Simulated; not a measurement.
Reaction (redistribution): `C=CO[SiH2]C` + `F[SiH2][SiH](Cl)Cl` → `C[SiH2][SiH](Cl)Cl` + `C=CO[SiH2]F`

Isolated molecules relaxed with PBE0-D4/def2-TZVP; ΔE leaves out vibrations. CBS: MP2 limit from def2 TZ/QZ plus the TZ coupled-cluster correction, frozen cores. DFT in def2-TZVPP. B3LYP here is the variant with VWN-RPA as its local correlation; programs differ in this. Each species was taken in one conformer, which may not be the lowest.

```tsv
level	ΔE (kJ/mol)	difference from CCSD(T)/CBS
PBE-D4	-27.3	1.9
r2SCAN-D4	-28.2	1.0
PBE0-D4	-28.5	0.7
B3LYP-D4	-27.2	2.0
ωB97X-V	-27.5	1.7
ωB97M-V	-28.7	0.5
B2PLYP	-29.1	0.1
PBE	-28.0	1.2
r2SCAN	-28.3	0.9
PBE0	-28.9	0.3
B3LYP	-28.3	0.9
HF/def2-TZVPP	-28.8	0.4
MP2/def2-TZVPP	-30.8	-1.6
SCS-MP2/def2-TZVPP	-30.0	-0.8
CCSD/def2-TZVPP	-30.4	-1.2
CCSD(T)/def2-TZVPP	-30.4	-1.2
HF/def2-QZVPP	-28.7	0.5
MP2/def2-QZVPP	-30.0	-0.8
SCS-MP2/def2-QZVPP	-29.3	-0.1
HF/CBS(def2)	-28.7	0.5
MP2/CBS(def2)	-29.5	-0.3
CCSD/CBS(def2)	-29.1	0.1
CCSD(T)/CBS	-29.2	0
```

Largest T1 diagnostic among the species: 0.012.

CCSD(T)/CBS has its own doubt, a few kJ/mol and more with outer-core shells, so smaller differences from it don't rank the levels.

Wall-clock times of runs on species here: PBE0-D4/def2-TZVP vibrational analysis (2 runs), 92 s to 1.8 min each. They ran on 4 threads of Intel Xeon at 2.6 GHz (where recorded). Some shared hosts; development build.
